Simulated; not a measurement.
Isolated molecules relaxed with PBE0-D4/def2-TZVP; ΔE leaves out vibrations. CBS: MP2 limit from def2 TZ/QZ plus the TZ coupled-cluster correction, frozen cores. DFT in def2-TZVPP. Each species was taken in one conformer, which may not be the lowest.

Reaction (isomerisation): `O=CBO[SiH3]` → `C[SiH]1OB1O`

| level | ΔE (kJ/mol) |
| --- | --- |
| ωB97X-V | -124.5 |
| B2PLYP | -121.9 |
| MP2/def2-TZVPP | -135.9 |
| SCS-MP2/def2-TZVPP | -115.4 |

**Question.** What does CCSD(T)/CBS give? (Estimate.)

**Answer.** The calculation gave: -127.5 kJ/mol. The listed levels differ from it by 3.0, 5.6, -8.4, 12.1 kJ/mol.

Largest T1 diagnostic among the species: 0.015.

The D4 term adds +3.1 kJ/mol with B3LYP and +1.6 kJ/mol with PBE0; it sums over pairs of atoms, weighted by their polarisabilities, and B3LYP, whose exchange is more repulsive, gets the larger term. In def2-TZVPP, CCSD(T) changes the Hartree–Fock value by −45.1 kJ/mol (the triples alone add −3.6 kJ/mol) and MP2 changes it by −58.4 kJ/mol.

B3LYP here is the variant with VWN-RPA as its local correlation; programs differ in this.

CCSD(T)/CBS has its own doubt, a few kJ/mol and more with outer-core shells, so smaller differences from it don't rank the levels.

Wall-clock times of runs on species here (10 atoms): PBE0-D4/def2-TZVPP single point (2 runs), 2.2 to 2.3 s each; wB97X-V/def2-TZVPP single point (2 runs), 6.5 s each; CCSD(T)/def2-TZVPP single point (2 runs), 1.7 min each; PBE0-D4/def2-TZVP vibrational analysis, 1.9 min. They ran on 4 threads of Arm Neoverse V1 (where recorded). Some hosts were shared with other jobs. The program was a development build.
